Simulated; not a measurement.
Reaction (substitution at a C–Ga bond): `[CH3][Ga]([F])[SiH3]` + `OB(O)F` → `COB(O)F` + `[F][GaH][SiH3]`

Isolated molecules relaxed with PBE0-D4/def2-TZVP; ΔE leaves out vibrations. CBS: MP2 limit from def2 TZ/QZ plus the TZ coupled-cluster correction, frozen cores. Functionals use def2-TZVPP. For Ga outer-core shells are correlated without core-valence functions, which leaves a few kJ/mol of doubt a bond. Scalar relativity is left out up to krypton. One conformer a species, not always the lowest.

```csv
level,ΔE (eV)
ωB97X-V,0.91
BHLYP,0.89
CCSD/def2-SVP,0.85
CCSD(T)/def2-SVP,0.86
HF/def2-TZVPP,0.81
CCSD/def2-TZVPP,0.99
CCSD(T)/def2-TZVPP,1.00
MP2/CBS(def2),1.13
```

(1) What does CCSD(T)/CBS give? (Estimate.)

Largest T1 diagnostic among the species: 0.014.

Answers

(1) Computed: +1.04 eV. The listed levels differ from it by -0.13, -0.15, -0.19, -0.18, -0.23, -0.05, -0.04, 0.09 eV.

In def2-TZVPP, CCSD(T) changes the Hartree–Fock value by +0.19 eV (the triples alone add +0.02 eV) and MP2 changes it by +0.28 eV. Leaving LDA and LC-ωPBE aside and taking each functional with its dispersion term where it has one, the values, not all of them listed here, spread over 0.13 eV, from B97M-V to PBE-QIDH. LDA lies −0.03 eV from PBE without D4.

CCSD(T)/CBS has its own doubt, a few kJ/mol and more with outer-core shells, so smaller differences from it don't rank the levels.

Wall-clock times of runs on species here (6 to 10 atoms): LC-wPBE/def2-TZVPP single point, 1.8 s on 4 threads; CCSD(T)/def2-SVP single point (4 runs), 1.4 to 10 s each on 2 to 4 threads; PBE0-D4/def2-TZVP relaxation (4 runs), 10 to 52 s each on 2 to 4 threads; PBE0-D4/def2-TZVP vibrational analysis (4 runs), 36 s to 2.7 min each on 2 to 4 threads. The processor wasn't recorded. The program was a development build.
